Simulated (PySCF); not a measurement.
CH10Ge3

CH10Ge3 is a small molecule, neutral, singlet. The structure, one conformer, was relaxed in the gas phase by PBE0-D3(BJ)/def2-SVP. No frequency run checks that it is a minimum.

SMILES: [CH3][GeH]([GeH3])[GeH3]

Coordinates in Å:
```
Ge1     0.432   -0.521    0.084
C2     -0.770   -1.559   -1.069
Ge3     1.229    1.452   -1.083
Ge4    -0.719    0.166    2.107
H5      1.647   -1.392    0.477
H6     -0.246   -1.866   -1.985
H7     -1.121   -2.459   -0.543
H8     -1.643   -0.953   -1.349
H9      2.373    2.126   -0.302
H10     1.745    1.093   -2.492
H11     0.083    2.472   -1.238
H12    -1.275   -1.051    2.875
H13    -1.903    1.087    1.749
H14     0.229    0.941    3.042
```

Shieldings: GIAO PBE0/pcSseg-1. Shifts are against computed references at the same level: C TMS (σ 184.4 ppm), H TMS (σ 31.27 ppm). Core levels by delta-SCF with SCAN, pcX-2 on the ionised atom and pcseg-1 elsewhere, spin-free X2C; from the vacuum level, for chosen atoms.

Task: Give the NMR and core-level values of the distinct atoms.

Result: 
```json
{"atoms": "Ge1", "bonded to": "1 C + 2 Ge + 1 H", "σ (ppm)": "1554.4", "δ (ppm)": "-", "core level (eV)": "-"}
{"atoms": "C2", "bonded to": "1 Ge + 3 H", "σ (ppm)": "188.9", "δ (ppm)": "-4.5", "core level (eV)": "1s 290.20"}
{"atoms": "Ge3", "bonded to": "1 Ge + 3 H", "σ (ppm)": "1647.6", "δ (ppm)": "-", "core level (eV)": "-"}
{"atoms": "Ge4", "bonded to": "1 Ge + 3 H", "σ (ppm)": "1647.6", "δ (ppm)": "-", "core level (eV)": "-"}
{"atoms": "H5", "bonded to": "1 Ge", "σ (ppm)": "27.30", "δ (ppm)": "3.97", "core level (eV)": "-"}
{"atoms": "H6 H7 H8", "bonded to": "1 C", "σ (ppm)": "30.78", "δ (ppm)": "0.49", "core level (eV)": "-"}
{"atoms": "H9 H10 H11", "bonded to": "1 Ge", "σ (ppm)": "27.64", "δ (ppm)": "3.63", "core level (eV)": "-"}
{"atoms": "H12 H13 H14", "bonded to": "1 Ge", "σ (ppm)": "27.64", "δ (ppm)": "3.63", "core level (eV)": "-"}
```

Values are those of this one static structure, with the three H of a rotating XH3 group averaged; atoms that internal rotation interchanges would show their mean in an NMR spectrum.

Task: By CAM-B3LYP/def2-SVPD (TDDFT singlets, Tamm-Dancoff triplets, ionisation by delta-SCF), where does absorption start, and what does vertical ionisation take?

Result: The lowest singlet lies at 6.67 eV (f 0.162), the strongest of the first 6 at 6.79 eV (f 0.258), the lowest triplet at 5.86 eV; vertical ionisation takes 9.41 eV.

Shieldings and excitations lack spin-orbit coupling, which matters at and next to atoms heavier than Zn.

The 3 runs behind this took 3.3 min in all, one thread each of Arm Neoverse V1 on a shared host, launched as `OMP_NUM_THREADS=1 python cluster_run.py task.json out`.
